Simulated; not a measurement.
All-electron atom: Cf V in [Rn] 5f7 7p1 (not the ground configuration).

Calculated with a radial shooting solver on a logarithmic mesh with Libxc functionals: scalar-relativistic Kohn-Sham, r2SCAN, spin-polarised, spherical densities, finite nucleus; open shells are filled with parallel spins first (spin-orbit coupling, left out, can overturn this in heavy ions); meta-GGA in the generalised Kohn-Sham scheme; Fermi nuclear charge, rms radius 5.84 fm (estimated from 0.836 A^(1/3) + 0.57 fm).

Energy parts (eV):
total: -895612.81
kinetic: 1082749.28
electron-nucleus: -2289043.47
Hartree: 325055.67
exchange-correlation: -14374.29

Orbitals (lengths in bohr, moments of r in powers of bohr; <r^-3> diverges for s and p1/2; r(max) is where P^2 peaks):
| orbital | occ. | eigenvalue (eV) | <1/r> | <r^2> | <r^-3> | r(max) |
|---|---|---|---|---|---|---|
| 1s up | 1 | -135689.2 | 138.0 | 0.0002180 | - | 0.007210 |
| 1s down | 1 | -135689.2 | 138.0 | 0.0002180 | - | 0.007210 |
| 2s up | 1 | -26090.96 | 32.60 | 0.003226 | - | 0.04368 |
| 2s down | 1 | -26090.95 | 32.60 | 0.003226 | - | 0.04368 |
| 2p up | 3 | -21173.67 | 26.21 | 0.002992 | 62480 | 0.03806 |
| 2p down | 3 | -21173.64 | 26.21 | 0.002992 | 62480 | 0.03806 |
| 3s up | 1 | -6779.379 | 11.95 | 0.02067 | - | 0.1241 |
| 3s down | 1 | -6777.859 | 11.95 | 0.02067 | - | 0.1241 |
| 3p up | 3 | -5430.272 | 10.17 | 0.02277 | 15570 | 0.1285 |
| 3p down | 3 | -5428.658 | 10.17 | 0.02277 | 15580 | 0.1285 |
| 3d up | 5 | -4367.565 | 9.352 | 0.01910 | 1621 | 0.1055 |
| 3d down | 5 | -4366.329 | 9.353 | 0.01910 | 1622 | 0.1055 |
| 4s up | 1 | -1840.952 | 5.230 | 0.09403 | - | 0.2756 |
| 4s down | 1 | -1840.255 | 5.227 | 0.09410 | - | 0.2757 |
| 4p up | 3 | -1399.929 | 4.528 | 0.1116 | 4240 | 0.2974 |
| 4p down | 3 | -1399.502 | 4.526 | 0.1116 | 4234 | 0.2975 |
| 4d up | 5 | -993.2516 | 4.084 | 0.1210 | 408.0 | 0.3000 |
| 4d down | 5 | -992.6931 | 4.082 | 0.1210 | 407.5 | 0.3002 |
| 4f up | 7 | -577.7870 | 3.741 | 0.1159 | 93.33 | 0.2580 |
| 4f down | 7 | -576.5387 | 3.741 | 0.1158 | 93.26 | 0.2582 |
| 5s up | 1 | -466.4252 | 2.390 | 0.3910 | - | 0.5654 |
| 5s down | 1 | -462.2243 | 2.406 | 0.3876 | - | 0.5635 |
| 5p up | 3 | -327.0641 | 2.047 | 0.4994 | 1058 | 0.6305 |
| 5p down | 3 | -321.3168 | 2.062 | 0.4949 | 1077 | 0.6279 |
| 5d up | 5 | -188.6954 | 1.729 | 0.6685 | 86.55 | 0.7029 |
| 5d down | 5 | -181.8917 | 1.739 | 0.6656 | 88.03 | 0.6997 |
| 5f up | 7 | -60.0718 | 1.255 | 1.265 | 11.72 | 0.8472 |
| 5f down | 0 | -53.4674 | 1.237 | 1.333 | 11.46 | 0.8469 |
| 6s up | 1 | -110.8017 | 1.067 | 1.738 | - | 1.167 |
| 6s down | 1 | -105.8266 | 1.041 | 1.808 | - | 1.177 |
| 6p up | 3 | -73.8680 | 0.8667 | 2.514 | 204.1 | 1.377 |
| 6p down | 3 | -70.6517 | 0.8425 | 2.615 | 188.4 | 1.396 |
| 7p up | 1 | -27.9170 | 0.3789 | 12.08 | 39.28 | 3.142 |

The highest occupied level is 7p up at -27.917 eV. The configuration is held as typed, so some empty levels lie below it. Spin moment in Bohr magnetons: 8. The density falls to 0.001 e/bohr^3 at r = 4.27 bohr.

The calculation behind this took 0.61 s (wall time) on one thread (processor not recorded).
